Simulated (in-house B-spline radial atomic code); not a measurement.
Checks on a self-consistent run for Bh7+, [Xe] 4f14 5d10 5f14 6s2 (6p1/2)1 (6p3/2)4 (7d5/2)1. Level of theory: Dirac-Hartree-Fock, average of the jj configuration, Fermi nucleus of rms radius 5.97332 fm; calculated with a radial B-spline atomic code at the basis-set limit.

```
orbital  q       ε (Eh)     <1/r>         <r²>  small-component weight
  1s1/2  2  -6259.94002   166.112  0.000165153                 0.18328
  2s1/2  2  -1255.14785   43.7502   0.00236517                0.044682
  2p1/2  2  -1217.25968   43.9813   0.00155934                0.045098
  2p3/2  4   -908.68081   27.2047   0.00270731                0.035224
  3s1/2  2   -338.13568   15.5174    0.0154939                0.015641
  3p1/2  2   -320.45600   15.4778    0.0136628                0.015663
  3p3/2  4   -246.07009   11.0294    0.0196145                0.012766
  3d3/2  4   -219.02872   10.9091    0.0144729                0.012621
  3d5/2  6   -205.68217   10.1799    0.0160044                0.011976
  4s1/2  2    -98.40913   6.61482    0.0699874                0.005975
  4p1/2  2    -89.95466   6.51751     0.068458               0.0058864
  4p3/2  4    -68.96004   5.03752    0.0923685                0.004834
  4d3/2  4    -55.83844   4.85962    0.0886438               0.0045901
  4d5/2  6    -52.27209    4.6005    0.0957101               0.0043478
  4f5/2  6    -35.03642   4.36883     0.083553               0.0039776
  4f7/2  8    -34.02124   4.27225     0.086691                0.003877
  5s1/2  2    -27.59926   3.00112     0.280378                0.002128
  5p1/2  2    -23.87074   2.88688      0.29566               0.0020152
  5p3/2  4    -18.17875    2.3341     0.393982               0.0016156
  5d3/2  4    -12.69026    2.1217     0.457787               0.0013808
  5d5/2  6    -11.85237   2.01435     0.496945               0.0012853
  5f5/2  6     -5.42002   1.62574      0.73655              0.00087998
  5f7/2  8     -5.27453   1.58141      0.77402               0.0008403
  6s1/2  2     -7.58571   1.32279      1.21194              0.00060496
  6p1/2  1     -6.29648    1.2357      1.37251              0.00054462
  6p3/2  4     -5.02132   1.00164      1.88498              0.00039409
  7d5/2  1     -1.72635  0.399213      11.5304               8.702e-05
```

Electron-electron repulsion V_ee = 14157.5558 hartree.

Task: What total energy follows from the eigenvalues?

Result: The eigenvalues count the repulsion twice, so E = Σqε - V_ee = -27598.558 - 14157.556 = -41756.114 hartree; the run printed -41756.114.

Task: Does the Dirac virial theorem hold?

Result: For a point nucleus E = -2c²Σq·w, with w the small-component weight. Here Σq·w = 1.1088 and c = 137.0360, so the ratio E/(-2c²Σq·w) is 1.002686; the finite nucleus accounts for the departure from 1.

Task: What diamagnetic shielding (Lamb formula) and susceptibility (Langevin formula) do the radii give?

Result: σ = (α²/3)Σq<1/r> = 1053.56/(3·137.036²) = 18701 ppm, and χ = -0.79199×10⁻⁶·Σq<r²> = -34.93×10⁻⁶ cm³/mol with Σq<r²> = 44.099 bohr². Both are non-relativistic formulas without the paramagnetism of open shells; for so heavy an element the full relativistic shielding is larger by tens of per cent and can be twice as large.

Timing: the calculation behind this took 2.3 s of wall time on one thread (processor not recorded).
